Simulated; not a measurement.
Db II, 104 electrons, occupied as [Rn] 5f14 6d2 7s2. All-electron calculation, Dirac Kohn-Sham, Slater X-alpha with alpha = 0.699, spin-unpolarised, spherical densities, finite nucleus; open shells are shared between the two j in proportion to 2j + 1; Fermi nuclear charge, rms radius 5.96 fm (estimated from 0.836 A^(1/3) + 0.57 fm). Program: a radial shooting solver on a logarithmic mesh with Libxc functionals.

Radial electron density D(r) = 4 pi r^2 rho(r):

```
   r/bohr * D(r) (the largest magnitude, 210, reaches the edge; | marks zero)
0.0005596 |     *
0.0006515 |       *
0.0007645 |        *
  0.00089 |          *
 0.001044 |            *
 0.001226 |               *
 0.001427 |                  *
 0.001674 |                     *
 0.001949 |                        *
 0.002288 |                            *
 0.002684 |                                *
 0.003125 |                                   *
 0.003667 |                                       *
 0.004269 |                                          *
  0.00501 |                                            *
  0.00588 |                                             *
 0.006845 |                                              *
 0.008032 |                                             *
 0.009351 |                                           *
  0.01097 |                                         *
  0.01288 |                                        *
  0.01499 |                                       *
  0.01759 |                                        *
  0.02048 |                                           *
  0.02403 |                                               *
   0.0282 |                                                   *
  0.03283 |                                                      *
  0.03853 |                                                     *
  0.04486 |                                                  *
  0.05264 |                                              *
  0.06177 |                                            *
  0.07191 |                                               *
  0.08439 |                                                    *
  0.09904 |                                                      *
   0.1153 |                                                   *
   0.1353 |                                           *
   0.1575 |                                     *
   0.1848 |                                     *
   0.2169 |                                        *
   0.2525 |                                        *
   0.2963 |                                 *
    0.345 |                       *
   0.4048 |                 *
   0.4751 |               *
   0.5531 |               *
    0.649 |              *
   0.7556 |           *
   0.8867 |        *
    1.041 |      *
    1.211 |    *
    1.422 |  *
    1.655 | *
    1.942 |*
    2.279 |*
    2.653 |*
    3.113 *
    3.625 *
    4.253 *
    4.991 *
    5.811 *
    6.819 *
    7.939 *
    9.316 *
```

D(r) has 5 maxima, at r = 0.00668, 0.0344, 0.0982, 0.235, 0.536 bohr, and minima at 0.0149, 0.0603, 0.171, 0.479 bohr, inside which lie 2.17, 10.68, 30.40, 64.00 electrons.

Run time: the run behind this needed 0.16 s on one thread (processor not recorded).
